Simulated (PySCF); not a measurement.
# Ionisation energy of Rn²⁺ by level of theory

Rn²⁺ [Xe] 4f14 5d10 6s2 6p4 (3P) → Rn³⁺ [Xe] 4f14 5d10 6s2 6p3 (4S), as a difference of total energies. All numbers are calculated (PySCF 2.14, a scalar-relativistic core potential, in def2-TZVPPD with the def2 core potential (60 electrons) (7s6p4d2f, 59 functions)). Correlated levels: valence and next inner shell: nothing frozen outside the core potential. The calculations carry no spin-orbit coupling.

```
                                method  ionisation energy (eV)
                                   UHF                  27.539
    MP2 (valence and next inner shell)                  28.331
SCS-MP2 (valence and next inner shell)                  28.329
   CCSD (valence and next inner shell)                  28.385
CCSD(T) (valence and next inner shell)                  28.420
```

**Question.** How much does correlation contribute at CCSD(T) (valence and next inner shell)?

**Answer.** 28.420 − (27.539) = 0.881 eV, measured against UHF.

Spin-orbit coupling is strong in these open shells (close to jj coupling). The scalar numbers leave it out and a first-order estimate fails, so it can dominate the gap to the real levels.

Errors of the correlated levels include the incompleteness of this basis.

For comparison: 29.4 ± 1 eV (semi-empirical (NIST evaluation); NIST Atomic Spectra Database, ionization energies).
